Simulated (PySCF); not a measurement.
**TDDFT excited states: C2H10Ga2Se2**

(H2Ga-mu-SeMe)2, C2H10Ga2Se2.
Geometry (PBE0-D3(BJ)/def2-SVP, Å), atoms numbered from 1 in this order:
```
atom  x, y, z in Å
Ga1   -0.356   -1.122    1.170
H2     0.019   -0.715    2.637
H3    -1.019   -2.450    0.666
Se4   -1.689    0.823    0.292
C5    -1.265    2.141    1.681
Ga6    0.334    1.114   -1.169
H7     0.996    2.451   -0.684
H8    -0.048    0.692   -2.630
Se9    1.675   -0.818   -0.276
C10    1.275   -2.142   -1.666
H11   -2.199    2.647    1.952
H12   -0.846    1.629    2.556
H13   -0.543    2.867    1.287
H14    0.857   -1.636   -2.545
H15    2.217   -2.639   -1.930
H16    0.559   -2.876   -1.276
```

Level of theory: PySCF, TDDFT wB97X-D/def2-SVPD, vertical, gas phase, core orbitals frozen in the response. Relativistic effects, spin–orbit coupling among them, are left out although an element past zinc is present.

Question: What does the calculation give for the low-lying excited states?

Answer: 

```tsv
state	E (eV)	E (kJ/mol)	λ (nm)	f	main configurations (H = HOMO, L = LUMO)
S1	5.84	563	212.4	0.0000	H→L/L+1 (≥50%), H→L+2 (27%)
S2	5.85	565	211.8	0.0000	H→L/L+1 (≥61%), H-1→L/L+1 (≥16%)
S3	5.99	578	207.1	0.0000	H-1→L/L+1 (≥62%), H→L/L+1 (≥19%)
S4	6.11	589	202.9	0.0057	H→L+3 (73%), H→L+4 (9%)
S5	6.17	595	201.0	0.0000	H→L+2 (45%), H→L/L+1 (≥37%)
S6	6.18	597	200.5	0.0000	H-1→L+2 (76%)
S7	6.22	600	199.4	0.0000	H-1→L+3 (54%), H-2→L+2 (18%), H-1→L+4 (11%)
S8	6.31	609	196.5	0.0000	H-1→L/L+1 (≥70%), H→L+2 (14%)
S9	6.68	644	185.6	0.111	H→L+4 (26%), H→L+5 (26%), H-2→L/L+1 (≥16%)
S10	6.80	656	182.3	0.106	H-1→L+5 (30%), H-1→L+3 (26%), H-1→L+4 (15%)
S11	7.06	681	175.6	0.0012	H-2→L/L+1 (≥34%), H-2→L+2 (17%), H-4→L/L+1 (≥13%)
S12	7.14	689	173.6	0.318	H-2→L/L+1 (≥54%), H→L+4 (18%)
S13	7.28	702	170.4	0.0001	H-3→L/L+1 (≥71%)
S14	7.28	702	170.3	0.078	H-5→L/L+1 (≥38%), H-1→L+5 (15%), H-4→L/L+1 (≥10%)
S15	7.30	704	169.9	0.0011	H-3→L/L+1 (≥70%)
```

Triplets, Tamm–Dancoff:

| state | E (eV) | λ (nm) | main configurations (H = HOMO, L = LUMO) |
| --- | --- | --- | --- |
| T1 | 5.45 | 227.6 | H→L+2 (34%), H→L/L+1 (≥25%), H-1→L/L+1 (≥15%) |
| T2 | 5.48 | 226.1 | H→L/L+1 (≥54%), H-1→L/L+1 (≥13%) |
| T3 | 5.65 | 219.5 | H-1→L/L+1 (≥63%), H→L+2 (17%) |
| T4 | 5.67 | 218.7 | H→L/L+1 (≥24%), H-1→L/L+1 (≥23%), H-1→L+2 (21%) |

The lowest singlet comes at 212 nm (563 kJ/mol) in the ultraviolet; it is dark (f under 0.0005); its leading configuration is HOMO→LUMO/LUMO+1 (≥50%). The strongest level in the table is S12 at 7.14 eV (174 nm, f = 0.318). S13/S14 lie within about 0.01 eV of each other. Löwdin shares by element: HOMO selenium 74%, gallium 11% (atoms not listed hold the other 15%); LUMO (one of a set within 0.03 eV) selenium 46%, gallium 34% (atoms not listed hold the other 20%). Of the 15 states listed, 4 reach f = 0.01 and 8 stay under 0.0005. The oscillator strengths of these states sum to 0.620; summed over the whole spectrum of an exact calculation they would give the number of electrons, 152 (Thomas–Reiche–Kuhn). The listed states span 1.46 eV, and the widest gap between neighbours is 0.37 eV (S8 to S9). Orbitals of the list HOMO-3 to LUMO+2 that lie within 0.01 eV of each other are written together with a slash and their weights summed (≥ marks a lower bound); for degenerate orbitals outside that list single weights are arbitrary. Singlets were solved by full linear response, triplets in the Tamm–Dancoff approximation.

Hardware: an Intel Xeon at 2.70 GHz with one thread (shared host). Cost: 5.0 min (with the writing of density and orbital grids), 1.6 GiB resident at most.

One conformer stands for the species.
